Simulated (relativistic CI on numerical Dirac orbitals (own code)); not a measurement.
**Electric-dipole transitions in Rn³⁷⁺**

Method of calculation: Dirac-Coulomb-Breit CI, separate exchange-only KLI orbitals for each configuration, model QED (radiative potential, 1s self-energy scaled to tabulated hydrogen-like ionisation energies), unscaled Slater integrals (own radial code, finite nucleus).

CI space (outside the closed core [Ar] 3d10): 4s2.4p6.4d10.4f3, 4s2.4p6.4d9.4f4, 4s2.4p6.4d10.4f2.5s, 4s2.4p5.4d10.4f4, 4s2.4p6.4d10.4f2.5p, 4s2.4p6.4d10.4f.5s2, 4s2.4p6.4d10.4f.5s.5p, 4s.4p6.4d10.4f4, 4s2.4p6.4d10.4f2.5d, 4s2.4p6.4d9.4f3.5s, 4s2.4p6.4d9.4f2.5s2, 4s2.4p6.4d10.4f2.6s, 4s.4p6.4d10.4f2.5s2. Levels of other configurations are missing.

| λ vac (nm) | Lower | Upper | A (s⁻¹) | gf | Branching (%) |
| --- | --- | --- | --- | --- | --- |
| 4.2624 | 4s2.4p6.4d10.4f3 4I°_9/2 [1] | 4s2.4p6.4d9.4f4 4H_7/2 [199] | 2.04e+10 | 4.45e-02 | 60.6 |
| 4.2689 | 4s2.4p6.4d10.4f3 4I°_9/2 [1] | 4s2.4p6.4d9.4f4 4G_9/2 [193] | 7.54e+09 | 2.06e-02 | 21.6 |
| 4.2740 | 4s2.4p6.4d10.4f3 4I°_9/2 [1] | 4s2.4p6.4d9.4f4 4I_9/2 [190] | 2.00e+11 | 5.48e-01 | 95.5 |
| 4.2779 | 4s2.4p6.4d10.4f3 4I°_9/2 [1] | 4s2.4p6.4d9.4f4 4H_7/2 [186] | 9.17e+09 | 2.01e-02 | 29.5 |
| 4.2843 | 4s2.4p6.4d10.4f3 4I°_9/2 [1] | 4s2.4p6.4d9.4f4 4G_9/2 [178] | 6.18e+09 | 1.70e-02 | 56.1 |
| 4.2859 | 4s2.4p6.4d10.4f3 4I°_9/2 [1] | 4s2.4p6.4d9.4f4 2I_11/2 [176] | 3.61e+09 | 1.19e-02 | 30.4 |
| 4.2899 | 4s2.4p6.4d10.4f3 4I°_9/2 [1] | 4s2.4p6.4d9.4f4 4D_7/2 [174] | 3.04e+10 | 6.71e-02 | 64.3 |
| 4.2950 | 4s2.4p6.4d10.4f3 4I°_9/2 [1] | 4s2.4p6.4d9.4f4 4F_7/2 [170] | 2.08e+10 | 4.60e-02 | 53.0 |
| 4.3004 | 4s2.4p6.4d10.4f3 4I°_9/2 [1] | 4s2.4p6.4d9.4f4 4G_7/2 [167] | 7.89e+10 | 1.75e-01 | 84.0 |
| 4.3115 | 4s2.4p6.4d10.4f3 4I°_9/2 [1] | 4s2.4p6.4d9.4f4 2G_9/2 [159] | 5.78e+09 | 1.61e-02 | 37.1 |
| 4.3166 | 4s2.4p6.4d10.4f3 4I°_9/2 [1] | 4s2.4p6.4d9.4f4 4F_9/2 [155] | 2.13e+09 | 5.94e-03 | 24.4 |
| 4.3274 | 4s2.4p6.4d10.4f3 4I°_9/2 [1] | 4s2.4p6.4d9.4f4 4G_7/2 [147] | 1.56e+10 | 3.51e-02 | 77.1 |
| 4.3636 | 4s2.4p6.4d10.4f3 4F°_3/2 [2] | 4s2.4p6.4d9.4f4 4D_3/2 [196] | 3.05e+10 | 3.48e-02 | 67.6 |
| 4.3644 | 4s2.4p6.4d10.4f3 4F°_3/2 [2] | 4s2.4p6.4d9.4f4 4F_5/2 [195] | 5.72e+09 | 9.80e-03 | 44.3 |
| 4.3692 | 4s2.4p6.4d10.4f3 4F°_3/2 [2] | 4s2.4p6.4d9.4f4 4D_3/2 [192] | 1.60e+10 | 1.83e-02 | 71.0 |
| 4.3791 | 4s2.4p6.4d10.4f3 4I°_9/2 [1] | 4s2.4p6.4d9.4f4 4I_9/2 [120] | 1.88e+10 | 5.41e-02 | 85.8 |
| 4.3816 | 4s2.4p6.4d10.4f3 4F°_3/2 [2] | 4s2.4p6.4d9.4f4 4D_1/2 [179] | 2.66e+10 | 1.53e-02 | 90.1 |
| 4.3851 | 4s2.4p6.4d10.4f3 4F°_3/2 [2] | 4s2.4p6.4d9.4f4 4F_5/2 [177] | 4.68e+09 | 8.09e-03 | 13.4 |
| 4.3883 | 4s2.4p6.4d10.4f3 4I°_11/2 [3] | 4s2.4p6.4d9.4f4 4G_9/2 [193] | 1.19e+10 | 3.45e-02 | 34.2 |
| 4.3937 | 4s2.4p6.4d10.4f3 4I°_11/2 [3] | 4s2.4p6.4d9.4f4 4I_9/2 [190] | 3.41e+09 | 9.87e-03 | 1.6 |
| 4.3969 | 4s2.4p6.4d10.4f3 4I°_9/2 [1] | 4s2.4p6.4d9.4f4 4H_9/2 [109] | 2.36e+09 | 6.85e-03 | 29.6 |
| 4.4099 | 4s2.4p6.4d10.4f3 4F°_3/2 [2] | 4s2.4p6.4d9.4f4 2F_5/2 [160] | 4.63e+09 | 8.10e-03 | 28.7 |
| 4.4221 | 4s2.4p6.4d10.4f3 4G°_5/2 [4] | 4s2.4p6.4d9.4f4 4D_3/2 [196] | 1.35e+10 | 1.59e-02 | 29.9 |
| 4.4331 | 4s2.4p6.4d10.4f3 4F°_3/2 [2] | 4s2.4p6.4d9.4f4 2F_5/2 [143] | 4.70e+09 | 8.31e-03 | 34.4 |
| 4.4364 | 4s2.4p6.4d10.4f3 4G°_5/2 [4] | 4s2.4p6.4d9.4f4 4H_7/2 [186] | 1.21e+10 | 2.86e-02 | 39.0 |
| 4.4498 | 4s2.4p6.4d10.4f3 4I°_11/2 [3] | 4s2.4p6.4d9.4f4 4H_13/2 [148] | 2.09e+09 | 8.69e-03 | 42.7 |
| 4.4606 | 4s2.4p6.4d10.4f3 4G°_5/2 [4] | 4s2.4p6.4d9.4f4 4G_7/2 [167] | 5.12e+09 | 1.22e-02 | 5.5 |
| 4.4669 | 4s2.4p6.4d10.4f3 2G°_9/2 [5] | 4s2.4p6.4d9.4f4 2I_11/2 [176] | 4.65e+09 | 1.67e-02 | 39.2 |
| 4.4771 | 4s2.4p6.4d10.4f3 4F°_5/2 [7] | 4s2.4p6.4d9.4f4 4H_7/2 [199] | 4.58e+09 | 1.10e-02 | 13.6 |
| 4.4889 | 4s2.4p6.4d10.4f3 2G°_7/2 [9] | 4s2.4p6.4d9.4f4 4G_9/2 [193] | 1.02e+10 | 3.07e-02 | 29.1 |
| 4.4945 | 4s2.4p6.4d10.4f3 2G°_7/2 [9] | 4s2.4p6.4d9.4f4 4I_9/2 [190] | 5.57e+09 | 1.69e-02 | 2.7 |
| 4.5021 | 4s2.4p6.4d10.4f3 4F°_5/2 [7] | 4s2.4p6.4d9.4f4 4F_5/2 [177] | 6.64e+09 | 1.21e-02 | 19.1 |
| 4.5074 | 4s2.4p6.4d10.4f3 4F°_5/2 [7] | 4s2.4p6.4d9.4f4 4D_7/2 [174] | 7.44e+09 | 1.81e-02 | 15.7 |
| 4.5121 | 4s2.4p6.4d10.4f3 2G°_9/2 [5] | 4s2.4p6.4d9.4f4 6D_9/2 [146] | 3.20e+09 | 9.77e-03 | 32.5 |
| 4.5126 | 4s2.4p6.4d10.4f3 2G°_9/2 [5] | 4s2.4p6.4d9.4f4 4H_11/2 [145] | 7.16e+09 | 2.62e-02 | 66.3 |
| 4.5130 | 4s2.4p6.4d10.4f3 4F°_5/2 [7] | 4s2.4p6.4d9.4f4 4F_7/2 [170] | 6.53e+09 | 1.59e-02 | 16.6 |
| 4.5167 | 4s2.4p6.4d10.4f3 2K°_15/2 [10] | 4s2.4p6.4d9.4f4 2L_17/2 [194] | 2.97e+09 | 1.63e-02 | 95.1 |
| 4.5218 | 4s2.4p6.4d10.4f3 4I°_9/2 [1] | 4s2.4p6.4d9.4f4 4K_11/2 [63] | 1.78e+09 | 6.53e-03 | 74.6 |
| 4.5238 | 4s2.4p6.4d10.4f3 4I°_13/2 [6] | 4s2.4p6.4d9.4f4 4L_15/2 [151] | 3.19e+09 | 1.57e-02 | 82.2 |
| 4.5244 | 4s2.4p6.4d10.4f3 4G°_5/2 [4] | 4s2.4p6.4d9.4f4 4D_7/2 [131] | 4.03e+09 | 9.89e-03 | 67.1 |
| 4.5263 | 4s2.4p6.4d10.4f3 4I°_13/2 [6] | 4s2.4p6.4d9.4f4 2I_11/2 [149] | 3.02e+09 | 1.11e-02 | 49.4 |
| 4.5290 | 4s2.4p6.4d10.4f3 2K°_15/2 [10] | 4s2.4p6.4d9.4f4 4K_17/2 [184] | 6.13e+09 | 3.39e-02 | 82.5 |
| 4.5360 | 4s2.4p6.4d10.4f3 2G°_7/2 [9] | 4s2.4p6.4d9.4f4 2G_9/2 [159] | 4.72e+09 | 1.46e-02 | 30.3 |
| 4.5494 | 4s2.4p6.4d10.4f3 4I°_9/2 [1] | 4s2.4p6.4d9.4f4 6G_7/2 [59] | 5.39e+09 | 1.34e-02 | 67.5 |
| 4.5543 | 4s2.4p6.4d10.4f3 4G°_7/2 [11] | 4s2.4p6.4d9.4f4 4F_9/2 [175] | 9.05e+09 | 2.81e-02 | 54.0 |

Terms are leading LS components. Brackets give the number of a level in order of energy, since labels repeat. The list gives strong lines, with weight on those to low levels, without lines whose two gauges differ by over a factor of 2.5, among the lowest 200 of 2977 levels, so that lines to higher ones, which can be the strongest, are missing. Levels whose partners in the same complex of configurations lie outside the list can be far off, and so can their lines. Rates are taken at the computed energies, electric ones in the length gauge.

At this charge energies of transitions that change n are usually good to better than 1 %, and those within a shell (Δn = 0) to a few per cent. Terms inside the open d or f shell come out 10 to 20 % too wide with unscaled integrals.

LS names give the leading component of a level, which can be under half, so a name can repeat, a term be missing and a line seem to break the LS rules.

Run time: the run behind this needed 3.8 s of wall time on one thread (processor not recorded).
